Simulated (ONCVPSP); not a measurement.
Plane-wave convergence, ONCV potential for silver (Ag)

```json
{"Element": "Ag", "Generator": "ONCVPSP 4.0.1", "Type": "optimised norm-conserving Vanderbilt (ONCV)", "Functional": "PBE", "Relativity": "scalar-relativistic", "Frozen core": "[Kr]", "Valence charge": "11", "Reference configuration": "4d10 5p1", "Partial waves": "s scattering state at 0.08 Ha: rc 3.75 bohr, ncon 3, nbas 8, qcut 1.5 1/bohr, 2 projectors, debl 3.5 Ha; 5p: rc 3.70 bohr, ncon 4, nbas 9, qcut 1.8 1/bohr, 1 projector; 4d: rc 1.90 bohr, ncon 3, nbas 8, qcut 8.2 1/bohr, local; f scattering state at 0.03 Ha: rc 3.70 bohr, ncon 4, nbas 8, qcut 3.5 1/bohr, 1 projector", "Local potential": "the d channel", "Core correction": "Teter function, fcfact 3.5, rcfact 1.7"}
```

In the s channel the program set the typed energies aside and used -0.212, 3.288 Ha.

For each optimised wave give the share of its norm inside rc, the residual kinetic energy above qcut (Ha) and the cutoffs (Ha) for errors of 10, 1, 0.1 and 0.01 mHa per electron.

```
         wave  norm inside rc  residual KE  10 mHa  1 mHa  0.1 mHa  0.01 mHa
s projector 1           0.766      3.3e-04     0.4    0.8      7.5      18.3
s projector 2           0.169      7.5e-01     7.3   14.3     31.6      76.2
           5p           0.352      4.6e-05     0.6    1.0      1.6       9.8
           4d           0.816      4.3e-07    19.4   23.8     27.4      30.0
f projector 1           0.000      1.0e-06     0.0    0.1      0.3       0.6
```

The occupied waves need 24 Ha and 27 Ha for 1 and 0.1 mHa. Rows with under 1 % of the norm inside rc give no meaningful cutoff. Note: ghosts flagged at negative energy: s at -55.2 eV, p at -17.6 eV (a further GHOST(-) flag falls on a real empty level of the atom); no localised positive-energy state flagged. A true bound ghost makes a file unfit for plane-wave use. 2 of 4 tests not solved or not reliable.

Run time: the ONCVPSP run behind this needed 4 s of wall time on one thread (processor not recorded).
